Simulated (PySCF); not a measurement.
Species: C6H4FNO2.
Geometry (PBE0-D3(BJ)/def2-TZVP, Å), atoms numbered from 1 in this order:
```xyz
14
C6H4FNO2 angstrom
O      2.6904    1.4656    0.1664
N      2.2950    0.3209    0.1820
O      2.9987   -0.6593    0.2841
C      0.8464    0.1040    0.0674
C      0.3593   -1.1901    0.0827
C     -1.0092   -1.3774   -0.0270
C     -1.8642   -0.2925   -0.1483
C     -1.3288    0.9832   -0.1579
F     -2.1500    2.0275   -0.2736
C      0.0269    1.2122   -0.0518
H      1.0467   -2.0182    0.1788
H     -1.4162   -2.3808   -0.0179
H     -2.9359   -0.4199   -0.2354
H      0.4374    2.2119   -0.0609
```

Computed with PySCF at wB97X-D/pcSseg-2, non-relativistic, on one gas-phase PBE0-D3(BJ)/def2-TZVP geometry that isn't relaxed in the solvent. The solvent is an IEF-PCM continuum (Bondi radii, 1.10 Å for H, scaled by 1.2). Only the electrostatic response of the medium enters.

Gas phase at wB97X-D/pcSseg-2: HOMO -9.82 eV, LUMO -1.00 eV, dipole 4.02 D.

Q: What does the continuum do to the energy, the frontier levels and the dipole at wB97X-D/pcSseg-2 in chloroform?

A: 
```json
{"solvent": "chloroform", "ε": "4.711", "E(solvent) − E(gas) (kJ/mol)": "-18.59", "polarisation term (kJ/mol)": "-20.73", "distortion of the solute (kJ/mol)": "2.14", "HOMO (eV)": "-9.58", "LUMO (eV)": "-0.97", "dipole (D)": "4.83"}
```

Polarisation term: ½ Σ q·V over the induced surface charges. Distortion: the rise of the solute's own energy as its density leaves the gas-phase optimum.

Q: Which radius a makes the point-dipole formula ΔE = −[(ε − 1)/(2ε + 1)]·μ²/a³ give the value in chloroform, with the gas-phase dipole?

A: μ = 1.580 au and |ΔE| = 0.00708 Eh give a = 2.65 Å; the farthest nucleus lies 3.08 Å from the centroid of the nuclei, so such a sphere wouldn't even hold the nuclei. The formula assumes a rigid point dipole at the centre of a sphere.

Q: Give the dipole vector in the frame of the coordinates (D, pointing from negative to positive charge), gas and chloroform.

A: Gas (-3.57, -1.83, -0.23), solvent (-4.29, -2.22, -0.27). Its length changes by +20 % and its direction by less than 1°.

The pairwise dispersion term of wB97X-D wasn't added to the energies; at a given geometry it leaves orbitals and properties as they are.

Cost: of two timed runs behind this (wB97X-D/pcSseg-2 NMR shielding; inputs of 14 atoms), the shorter took 2 min of wall time and the longer 2.3 min, on 2 threads of Intel Xeon at 2.7 GHz. The hosts were shared with other jobs.
